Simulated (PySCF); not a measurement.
C$_{7}$H$_{15}$, charge +1, singlet, at a GFN2-xTB geometry (a state made from the parent by changing its charge). Base run: HF/STO-3G (PySCF).

Geometry (Å):
```xyz
22

C      2.9316    -0.8319     1.0125
C      2.2688    -0.2320    -0.2249
C      1.2595     0.7697     0.0057
C      0.1059     0.9734    -0.8089
C     -0.8620     0.0717     0.0592
C     -2.2817     0.2207    -0.5076
C     -3.2221    -0.6773     0.2838
H      2.2315    -1.4801     1.5337
H      3.2648    -0.0594     1.7002
H      3.7919    -1.4277     0.7241
H      1.9562    -0.9949    -0.9438
H      3.0434     0.3617    -0.7515
H      1.3563     1.3685     0.9075
H     -0.2878     1.9873    -0.8077
H      0.1654     0.5646    -1.8151
H     -0.8663     0.3850     1.1035
H     -0.5535    -0.9714     0.0001
H     -2.6060     1.2582    -0.4299
H     -2.2893    -0.0654    -1.5594
H     -3.2502    -0.3950     1.3329
H     -4.2258    -0.5755    -0.1224
H     -2.9306    -1.7216     0.2085
```
Charge +1, spin multiplicity 1.
All else is at PySCF's defaults.
Base energy -270.35265 Eh.

Variants of this job, named by their change:

| change | ΔE vs base (mEh) | SCF cycles |
|---|---|---|
| base | 0.000 | 10 |
| damp = 0.5; diis_start_cycle = 5 | 0.000 | 12 |
| solver = newton; init_guess = 1e | 0.000 | - |
| conv_tol_grad = 1e-7 | 0.000 | 13 |
| init_guess = huckel | 0.000 | 11 |
| diis_space = 20 | 0.000 | 10 |
| conv_tol = 1e-6 | 0.000 | 7 |
| diis_space = 4 | 0.000 | 11 |
| level_shift = 0.3 (with mf.max_cycle = 100) | 0.000 | 13 |
| init_guess = 1e | 0.000 | 14 |
| diis = off (with mf.max_cycle = 100) | 0.000 | 13 |
| init_guess = mod_huckel | 0.000 | 12 |
| conv_tol = 1e-12 | 0.000 | 15 |
